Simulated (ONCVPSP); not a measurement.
**How hard is this Cf ONCV potential?**

californium, optimised norm-conserving Vanderbilt (ONCV), made with ONCVPSP 4.0.1 (LDA (Perdew-Wang 92), fully relativistic). Core [Xe] 4f14 5d10 5f9, reference 6s2 6p6 (charge +3). Waves: 6s: rc 1.85 bohr, ncon 4, nbas 9, qcut 6.5 1/bohr, 3 projectors, debl 3.8 Ha; 6p: rc 1.85 bohr, ncon 4, nbas 7, qcut 5.4 1/bohr, 1 projector; d scattering state at 0.18 Ha: rc 1.90 bohr, ncon 4, nbas 9, qcut 5.4 1/bohr, 2 projectors, debl 3.2 Ha. Local part: polynomial inside 1.45 bohr (lpopt 1, dvloc0 6 Ha). Core correction: none.

Open shells are filled in proportion to 2j + 1.

In the s channel the program set the typed energies aside and used -3.112, 0.050, 3.850 Ha. In the d channel the program set the typed energies aside and used 0.050, 3.250 Ha (j = l + 1/2; the other j can differ).

Q: For each optimised wave give the share of its norm inside rc, the residual kinetic energy above qcut (Ha) and the cutoffs (Ha) for errors of 10, 1, 0.1 and 0.01 mHa per electron.

A:

```csv
wave,norm inside rc,residual KE,10 mHa,1 mHa,0.1 mHa,0.01 mHa
6s,0.907,8.6e-06,12.8,16.0,18.6,20.9
s projector 2,0.042,8.0e-06,10.8,15.1,18.2,20.8
s projector 3,0.046,1.1e-04,13.9,17.8,21.6,42.2
6p j=3/2,0.668,8.0e-04,10.3,14.3,37.8,46.1
6p j=1/2,0.828,8.0e-04,6.1,14.2,39.2,48.4
d projector 1 j=5/2,0.115,7.5e-05,4.7,7.4,14.0,53.6
d projector 2 j=5/2,0.049,4.7e-04,7.7,13.3,23.5,57.1
d projector 1 j=3/2,0.408,8.6e-05,5.1,7.5,14.3,54.1
d projector 2 j=3/2,0.051,4.4e-04,7.9,13.0,23.5,56.1
```

The occupied waves need 16 Ha and 39 Ha for 1 and 0.1 mHa. 1 of 4 tests not solved or not reliable.

Time and hardware: the ONCVPSP run behind this needed 9.2 s on one thread (processor not recorded).
